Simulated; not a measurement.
The numbers below are computed, except where a source is named.
Mt I, 109 electrons, occupied as [Rn] 5f14 6d7 7s2 (a chosen configuration; the ground configuration is not known).

Level of theory: scalar-relativistic Kohn-Sham, r2SCAN, spin-polarised, spherical densities, finite nucleus; open shells are filled with parallel spins first (spin-orbit coupling, left out, can overturn this in heavy ions); meta-GGA in the generalised Kohn-Sham scheme; Fermi nuclear charge, rms radius 6.02 fm (estimated from 0.836 A^(1/3) + 0.57 fm) (a radial shooting solver on a logarithmic mesh with Libxc functionals).

Energy parts (hartree):
total: -43594.9311
kinetic: 56391.7930
electron-nucleus: -115015.9799
Hartree: 15676.6232
exchange-correlation: -647.3675

Orbitals (lengths in bohr, moments of r in powers of bohr; <r^-3> diverges for s and p1/2; r(max) is where P^2 peaks):
orbital,occ.,eigenvalue (hartree),r(max),<r^-3>,<1/r>,<r>
1s up,1,-6565.266,0.005667,-,174.5,0.01033
1s down,1,-6565.266,0.005667,-,174.5,0.01033
2s up,1,-1320.161,0.03617,-,41.25,0.04334
2s down,1,-1320.156,0.03617,-,41.25,0.04334
2p up,3,-1010.983,0.03305,101900,30.23,0.04306
2p down,3,-1010.979,0.03305,101900,30.23,0.04306
3s up,1,-351.6221,0.1042,-,14.81,0.1128
3s down,1,-351.6215,0.1042,-,14.81,0.1128
3p up,3,-268.5931,0.1118,26540,11.82,0.1216
3p down,3,-268.5923,0.1118,26540,11.82,0.1216
3d up,5,-215.0314,0.09258,2419,10.67,0.1120
3d down,5,-215.0286,0.09258,2419,10.67,0.1120
4s up,1,-99.01999,0.2311,-,6.476,0.2409
4s down,1,-99.01698,0.2311,-,6.476,0.2409
4p up,3,-72.06839,0.2561,7619,5.355,0.2679
4p down,3,-72.06643,0.2561,7618,5.355,0.2679
4d up,5,-51.57888,0.2588,652.8,4.797,0.2768
4d down,5,-51.57601,0.2588,652.8,4.797,0.2768
4f up,7,-32.14560,0.2192,152.5,4.438,0.2640
4f down,7,-32.14249,0.2192,152.5,4.439,0.2640
5s up,1,-24.83334,0.4637,-,3.035,0.4802
5s down,1,-24.82366,0.4637,-,3.035,0.4802
5p up,3,-16.01347,0.5269,2094,2.514,0.5516
5p down,3,-16.00573,0.5270,2093,2.513,0.5517
5d up,5,-8.64948,0.5806,157.4,2.143,0.6253
5d down,5,-8.64321,0.5807,157.3,2.142,0.6252
5f up,7,-1.87176,0.6532,25.26,1.678,0.7765
5f down,7,-1.85879,0.6530,25.39,1.683,0.7732
6s up,1,-4.19037,0.9350,-,1.351,1.005
6s down,1,-4.16215,0.9331,-,1.359,1.0000
6p up,3,-1.93370,1.137,378.0,1.031,1.268
6p down,3,-1.86947,1.131,389.3,1.043,1.256
6d up,5,-0.25685,1.533,14.17,0.6651,1.948
6d down,2,-0.17773,1.527,13.68,0.6497,2.025
7s up,1,-0.33244,2.251,-,0.4857,2.624
7s down,1,-0.27576,2.323,-,0.4576,2.765

The highest occupied level is 6d down at -4.836 eV. Spin moment in Bohr magnetons: 3. The spin density at the nucleus is 61.8 e/bohr^3 (1s 0.6, 2s -10.6, 3s 5.8, 4s 12.1, 5s -0.4, 6s -146.2, 7s 200.6). Summed over all electrons, <r^2> = 81.38 bohr^2, which gives a Langevin (diamagnetic) susceptibility term of -64.5 x 10^-6 cm^3/mol. The density falls to 0.001 e/bohr^3 at r = 4.52 bohr. The electron density at the nucleus is 3.074e+07 e/bohr^3 (large components only).

Cost: the run behind this took 0.33 s of wall time on one thread (processor not recorded).
